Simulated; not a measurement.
`[OH][In]([Cl])[Br]` + `O[SiH3]` → `[OH][In]([Cl])[O][SiH3]` + HBr at 298.15 K and 1 bar (ligand exchange at the In–Br bond).

Program: an electronic-structure code. Geometries: PBE0-D4/def2-TZVP. ΔE: electronic, gas phase. CBS: MP2 limit from def2 TZ/QZ plus the TZ coupled-cluster correction, frozen cores. def2 core potentials past Kr. For Br, In outer-core shells are correlated without core-valence functions, which leaves a few kJ/mol of doubt a bond. Scalar relativity is left out up to krypton. One conformer a species, not always the lowest.

```tsv
species	CCSD(T)/CBS energy (Eh)	H − E (kJ/mol)	S (J/(mol·K))
`[OH][In]([Cl])[Br]`	-3298.81138	58.9	363.4
`O[SiH3]`	-366.69042	113.5	257.8
`[OH][In]([Cl])[O][SiH3]`	-1091.54856	139.5	415.6
HBr	-2573.91920	24.6	198.6
```

H − E and S are ideal-gas, rigid-rotor, harmonic terms from PBE0-D4/def2-TZVP, for one conformer and one mirror image of each species. 1 Eh = 2625.50 kJ/mol, R = 8.31446 J/(mol·K).

**Question.** By hand: ΔE, ΔH, ΔS and ΔG.

**Answer.** ΔE = (-1091.54856) + (-2573.91920) − (-3298.81138) − (-366.69042) = 0.03404 Eh = 89.4 kJ/mol. Δ(H − E) = 139.5 + 24.6 − 58.9 − 113.5 = -8.3, so ΔH = 81.1 kJ/mol. ΔS = 415.6 + 198.6 − 363.4 − 257.8 = -7.0 J/(mol·K). ΔG = 81.1 − 298.15 × (-7.0)/1000 = 83.2 kJ/mol.

**Question.** By hand: the equilibrium constant, and the temperature at which ΔG would vanish if ΔH and ΔS stayed fixed.

**Answer.** log₁₀ K = −ΔG/(RT ln 10) = -14.6. ΔH and −TΔS have one sign here, so there is no such temperature.

The number of gas molecules stays the same, so ΔS is small and ΔH decides. A doubt of 5 kJ/mol in ΔE shifts log₁₀ K by 0.9 here. Other conformers and mirror images would add mixing entropy, several J/(mol·K) or more a flexible species. Modes under 60 cm⁻¹, often nearly free rotors, make the harmonic entropy too high. These are equilibria of isolated gas molecules and say nothing of rates. Largest T1 diagnostic: 0.015 (customary marks: 0.02 for closed shells, 0.045 for open ones).

ΔS is within the doubt of such terms, so its sign, and with it that verdict, could turn.

Wall times of runs on species here (2 to 9 atoms): PBE0-D4/def2-TZVP relaxation (4 runs), 2.5 s to 3.7 min each; PBE0-D4/def2-TZVP vibrational analysis (4 runs), 3.5 s to 4.5 min each. They ran on 2 to 4 threads of AMD EPYC 7R13 or Arm Neoverse N1 (where recorded). Some hosts were shared, and the program was a development build.
